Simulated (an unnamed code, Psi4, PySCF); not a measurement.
Intermolecular potential of CH6Si ··· CO (SMILES C[SiH3] and [C-]#[O+]), singlet. Monomers: optimised at B3LYP-D3(BJ) (def2-TZVP), held rigid. Orientation: a higher rigid-body minimum at GFN2-xTB. R is the distance of the centres of mass, along which the second monomer moves.

Geometry at R = 4.34 Å (first 8 atoms: monomer A):
```
10

Si    -0.8816     0.1042    -0.0221
C      0.9810    -0.1160     0.0246
H     -1.4881    -0.7908    -1.0378
H     -1.2337     1.5039    -0.3649
H     -1.4788    -0.2165     1.2974
H      1.2448    -1.1447     0.2765
H      1.4317     0.5408     0.7708
H      1.4248     0.1190    -0.9445
C      2.9586     0.9290     2.2409
O      3.6102     0.0352     2.4458
```

Levels: RKS-B3LYP/3-21G = restricted B3LYP/3-21G, no counterpoise correction (PySCF); PBE0-D3(BJ)/def2-TZVP, counterpoise-corrected (Psi4); CCSD(T)/aug-cc-pVDZ = CCSD(T) on RHF/aug-cc-pVDZ, frozen core, counterpoise-corrected in the unnamed code.

Interaction energies in kcal/mol:

```csv
R / Å,RKS-B3LYP/3-21G,PBE0-D3(BJ)/def2-TZVP
3.92,7.74,7.88
4.18,2.26,2.80
4.34,0.63,1.21
4.57,-0.45,0.03
4.73,-0.71,-0.35
5.07,-0.71,-0.57
5.37,-0.48,-0.51
5.84,-0.18,-0.34
6.52,-0.02,-0.15
7.56,-0.01,-0.05
8.84,0.00,-0.01
```

**Question.** Estimate the CCSD(T)/aug-cc-pVDZ values at these points.

**Answer.** 3.92: 11.38; 4.18: 4.72; 4.34: 2.53; 4.57: 0.80; 4.73: 0.20; 5.07: -0.28; 5.37: -0.33; 5.84: -0.24; 6.52: -0.11; 7.56: -0.04; 8.84: -0.01 (kcal/mol).
